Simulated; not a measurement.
Reactions of C₂H₈Si (`C[SiH2]C`).

Computed with an electronic-structure code on PBE0-D4/def2-TZVP structures; ΔE is electronic, products minus reactants. CCSD(T)/CBS is the MP2 limit (def2-TZVPP, def2-QZVPP) plus CCSD(T) − MP2 in def2-TZVPP, frozen cores. This one scheme is used for every species. Elements past krypton have def2 core potentials. For Hf, Se, Sn, Te outer-core shells are correlated without core-valence functions, which leaves a few kJ/mol of doubt a bond. Scalar relativity is left out up to krypton. One conformer a species, not always the lowest.

Question: Order these by ΔE at CCSD(T)/CBS, lowest first. (An estimate is asked.)
A. `C[SiH2]C` + `O[SiH2]F` → `C[SiH2]O[SiH2]F` + CH₄
B. `C[SiH2]C` + NH₃ → `C[SiH2]N` + CH₄
C. `C[SiH2]C` + `C=NCF` → `C=NC[SiH2]C` + `CF`
D. `C[SiH2]C` + `[SH][SnH3]` → `C[SiH2][SnH2][SH]` + CH₄
E. `C[SiH2]C` + `C[O][Hf]([OH])([OH])[SeH]` → `C[O][Hf]([OH])([SeH])[O]C` + `C[SiH3]`
F. `C[SiH2]C` + `ClC[TeH]` → `C[SiH2][TeH]` + `CCCl`
G. `C[SiH2]C` + `C=CS` → `C=CS[SiH2]C` + CH₄
H. `C[SiH2]C` + `NBF` → `C[SiH2]BN` + `CF`

Answer: A (-1.24 eV), F (-0.80 eV), G (-0.70 eV), B (-0.53 eV), D (-0.44 eV), C (+0.41 eV), E (+0.93 eV), H (+2.60 eV).

Largest T1 diagnostic: 0.014, for `C[O][Hf]([OH])([SeH])[O]C`.

Wall times of runs on species here: PBE0-D4/def2-TZVP vibrational analysis (20 runs), 1.7 s to 4.7 min each. They ran on 2 to 4 threads of various AMD EPYC, Arm Neoverse and Intel Xeon processors (where recorded), plus one NVIDIA H100 GPU for 2 of the runs. Some shared hosts and GPUs; development build.
